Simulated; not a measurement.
A set of 12 reactions (substitution), with CCSD(T)/CBS values in kJ/mol:

| reaction | ΔE |
| --- | --- |
| `[OH][AlH][CH2][GaH2]` + CH₃OH → `CO[CH2][AlH][OH]` + `[GaH3]` | 144.6 |
| `FCC(F)OC(F)F` + `[OH][GeH3]` → `FC(F)[O][GeH3]` + `OC(F)CF` | -24.8 |
| `COC(O)Br` + `[OH][Ga]([Cl])[Cl]` → `C[O][Ga]([Cl])[Cl]` + `OC(O)Br` | 18.5 |
| `[CH3][Zn][CH]=S` + `NB(O)Cl` → `NB(Cl)OC=S` + `[CH3][ZnH]` | 42.8 |
| `C=C[S][GeH3]` + `[OH][AlH2]` → `C=C[O][AlH2]` + `[SH][GeH3]` | 26.3 |
| `BC(O)CF` + `C=CCO` → `C=CCOCF` + `BCO` | 12.2 |
| `FB[CH2][GaH][F]` + NH₃ → `NCBF` + `[F][GaH2]` | 113.3 |
| `FCC(F)OC(F)F` + HCl → `FCC(F)Cl` + `OC(F)F` | -0.1 |
| `C/N=C(/O)S` + HCl → `C/N=C(/O)Cl` + H₂S | 16.5 |
| `C=[CH][Ga]([CH3])[Cl]` + `CCN[SiH3]` → `CCN(C)[SiH3]` + `C=[CH][GaH][Cl]` | 75.9 |
| `COC(O)Br` + H–F → `COC(F)Br` + H₂O | 11.7 |
| `C/N=C(/O)S` + NH₃ → `C/N=C(\N)O` + H₂S | -19.5 |

Computed with an electronic-structure code on PBE0-D4/def2-TZVP structures; ΔE is electronic, products minus reactants. CCSD(T)/CBS is the MP2 limit (def2-TZVPP, def2-QZVPP) plus CCSD(T) − MP2 in def2-TZVPP, frozen cores. This one scheme is used for every species. Double bonds are as drawn, so ΔE can hold a change between cis and trans. DFT in def2-TZVPP. B3LYP here is the variant with VWN-RPA as its local correlation; programs differ in this. For Br, Ga, Ge outer-core shells are correlated without core-valence functions, which leaves a few kJ/mol of doubt a bond. Scalar relativity is left out up to krypton. Each species was taken in one conformer, which may not be the lowest. Close contacts that the SMILES don't draw, and that count in the energies: Ga···O 2.25 Å in `[OH][AlH][CH2][GaH2]`; O···B 1.70 Å in `BC(O)CF`; O···B 1.68 Å in `BCO`.

Task: Give the mean, mean absolute and largest difference (level minus CCSD(T)/CBS, kJ/mol) for: PBE-D4, r2SCAN-D4, PBE0-D4, ωB97X-V, ωB97M-V, PBE, r2SCAN, B3LYP, CCSD/def2-TZVPP, CCSD(T)/def2-TZVPP, HF/def2-QZVPP, MP2/def2-QZVPP, MP2/CBS(def2), CCSD/CBS(def2). (An estimate is asked.)

Result: The calculation gave: 
```
             level   mean  mean absolute  largest
            PBE-D4   -6.8            7.4    -23.8
         r2SCAN-D4   -5.5            5.5    -21.6
           PBE0-D4   -5.8            5.8    -19.5
           ωB97X-V   -7.9            8.3    -17.5
           ωB97M-V   -6.0            6.1    -14.3
               PBE   -7.5            7.7    -21.0
            r2SCAN   -5.6            5.6    -20.5
             B3LYP   -8.9            8.9    -24.4
   CCSD/def2-TZVPP   -3.1            4.3     -8.9
CCSD(T)/def2-TZVPP   -2.1            2.9     -6.1
     HF/def2-QZVPP  -11.2           13.6    -28.9
    MP2/def2-QZVPP    2.2            3.1      6.9
     MP2/CBS(def2)    3.2            4.3      9.3
    CCSD/CBS(def2)   -1.0            1.8     -5.6
```

The largest T1 diagnostic in the set is 0.017, for `[CH3][Zn][CH]=S` (customary mark 0.02).

CCSD(T)/CBS is a level of theory with its own doubt, and the functionals carry their triple-zeta basis error, so these figures describe this set and don't rank the functionals.

Wall times of runs on species here (2 to 16 atoms): PBE-D4/def2-TZVPP single point (42 runs), 0.2 to 9.5 s each on 2 to 4 threads, plus one NVIDIA H100 GPU for one of the runs; r2SCAN-D4/def2-TZVPP single point (42 runs), 0.45 to 14 s each on 2 to 4 threads, plus one NVIDIA H100 GPU for one of the runs; B97M-V/def2-TZVPP single point (40 runs), 0.45 to 21 s each on 2 to 4 threads; CCSD(T)/def2-QZVPP single point (11 runs), 0.75 to 87 s each on 2 to 4 threads, plus one NVIDIA H100 GPU for 2 of the runs; MP2/def2-QZVPP single point (29 runs), 4.6 to 60 s each on 2 to 4 threads, plus one NVIDIA H100 GPU for one of the runs; PBE0-D4/def2-TZVP vibrational analysis (40 runs), 0.8 s to 5 min each on 2 to 4 threads. They ran on various AMD EPYC, Arm Neoverse and Intel Xeon processors (where recorded). Some hosts and some GPUs were shared, so the times are rough. The program was a development build.
